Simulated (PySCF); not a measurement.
Gas-phase reaction: InH3 + 5 C2H2 (acetylene) + Cl2 = InHCl2 + 2 C5H6 (cyclopentadiene)

Energies from PySCF (xtb for GFN2), thermal terms from the rigid-rotor harmonic-oscillator model, ideal gas at 1 bar. † marks an energy on the PBE0/def2-TZVP geometry and frequencies; other levels use their own. MP2 and CCSD(T) freeze the core. All species are closed-shell singlets. In: scalar-relativistic def2 core potential, no spin-orbit coupling. InH3, InHCl2: computed as isolated molecules; such fragments, hydroxides, amides, oligomers or adducts are transient or little studied in the gas. MP2 isn't extrapolated to the basis-set limit; its ΔH°(298 K) is -1367.3 kJ in def2-SVP and -1312.7 kJ in def2-TZVPP. CCSD(T) isn't extrapolated to the basis-set limit. The harmonic model lacks anharmonicity and excited electronic states, which grow with temperature; levels with a mode under 35 cm⁻¹ are left out. Soft modes under 120 cm⁻¹ make the harmonic entropy rough for InHCl2. Warning, point group unlike the PBE0 one: C5H6 (cyclopentadiene) (GFN2-xTB).

| level | ΔE electronic, kJ | ΔH°(298 K), kJ | ΔS°(298 K), J/K | ΔG°(1200 K), kJ |
|---|---|---|---|---|
| BLYP/def2-TZVP† | -1226 | -1147 | -593 | -404 |
| CCSD(T)/def2-SVP† | -1414 | -1335 | -593 | -591 |
| GFN2-xTB | -1430 | -1354 | -586 | -619 |
| HF/def2-TZVP† | -1294 | -1215 | -593 | -472 |
| M06-2X/def2-TZVP† | -1389 | -1310 | -593 | -567 |
| MP2/def2-SVP† | -1446 | -1367 | -593 | -624 |
| PBE/def2-TZVP† | -1420 | -1341 | -593 | -598 |
| PBE0/def2-QZVP† | -1479 | -1399 | -593 | -656 |
| PBE0/def2-SVP† | -1590 | -1511 | -593 | -768 |
| LDA/def2-TZVP† | -1639 | -1560 | -593 | -817 |
| ωB97X-V/def2-TZVP† | -1444 | -1365 | -593 | -621 |
ΔH° is lowest at LDA/def2-TZVP† and highest at BLYP/def2-TZVP†. No reference value is set beside these.
